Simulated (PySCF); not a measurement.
Delta-SCF ions had no search for a lower state. 

**[B11H11]2- (charge -2, multiplicity 1)**

Method: PySCF with ωB97X-D3(BJ)/def2-SVPD // PBE0-D3(BJ)/def2-SVPD.

```json
{
 "HOMO": "-0.11 eV",
 "vertical detachment energy (Delta-SCF)": "-0.31 eV",
 "total_energy": "-7625.25 eV",
 "cost": "about 15 core-minutes (a rough figure)"
}
```

```xyz
22

B      0.4386     1.0717     1.5234
B     -1.4698     0.4100    -1.1546
B     -0.3811    -0.9585    -1.3507
B     -0.4070    -0.3729     1.5419
B      1.3082    -0.3726     1.0190
B      1.1945     1.1200     0.0311
B      0.1414     0.7544    -1.4474
B     -1.4602    -0.7375     0.0643
B      0.1403    -1.4965     0.2700
B      1.2345    -0.4765    -0.7623
B     -0.7865     1.1270     0.2820
H      0.5947     1.8403     2.4488
H     -2.4288     0.7916    -1.7921
H     -0.5032    -1.7527    -2.2639
H     -0.9270    -0.7908     2.5597
H      2.2735    -0.7895     1.6305
H      2.0296     1.9656    -0.2303
H      0.4839     1.4283    -2.4010
H     -2.4747    -1.3259     0.3891
H      0.2496    -2.6871     0.4863
H      2.2173    -0.8531    -1.3695
H     -1.4678     2.1048     0.5260
```
Charge -2, spin multiplicity 1.
